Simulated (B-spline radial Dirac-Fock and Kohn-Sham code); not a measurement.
Core and valence levels of Cr³⁺

System: the Cr³⁺ ion, configuration [Ar] 3d3, inside a Watson sphere of charge -3 and radius 2.7 Å (a model of the Madelung potential; inside it an electron's potential energy is raised by 16.0 eV); nuclear rms radius 3.6452 fm (A = 52).

The run's input, task.json:

```json
{"items": [{
  "Z": 24,
  "q": 3,
  "cfg": [[1, 0, 2], [2, 0, 2], [2, 1, 6], [3, 0, 2], [3, 1, 6], [3, 2, 3]],
  "A": 52,
  "rrms": 3.6452,
  "watson": [-3, 2.7],
  "do": ["binding"]
}]}
```

Run with: `python xray_run.py task.json out`

Model: ΔSCF Dirac-Fock with Breit, self-energy and vacuum polarisation, finite nucleus, configuration average. Program: a B-spline atomic structure program. Electron correlation is not included. Energies are counted from the vacuum level.

All terms are in eV, carry their sign (relaxation lowers the binding energy) and add up to the binding energy; ⟨r⟩ is the mean radius of the orbital in the initial state.

```
  subshell  −ε (Koopmans)  relaxation  Breit    QED  binding energy  ⟨r⟩ (bohr)
    K (1s)         6070.4      -36.21  -6.00  -2.73          6025.5       0.064
   L1 (2s)          750.1      -13.72  -0.37  -0.26           735.8       0.291
L2 (2p1/2)          637.1      -15.20  -0.64   0.04           621.3       0.257
L3 (2p3/2)          628.3      -15.03  -0.40   0.02           612.9       0.260
   M1 (3s)          116.0       -2.54  -0.04  -0.04           113.3       0.888
M2 (3p1/2)          81.09       -2.36  -0.06   0.01           78.67       0.936
M3 (3p3/2)          79.95       -2.31  -0.03   0.00           77.61       0.943
 M4,5 (3d)          32.44       -1.69   0.01   0.00           30.77       1.097
```

For the deepest level, K (1s), the Breit terms make up -0.100 % of the binding energy, QED -0.045 % and orbital relaxation -0.601 %.

Spin-orbit splittings: 2p 8.42 eV, 3p 1.06 eV.

Values without a named source are computed, but for edge energies of neutral atoms, which are taken from tables.
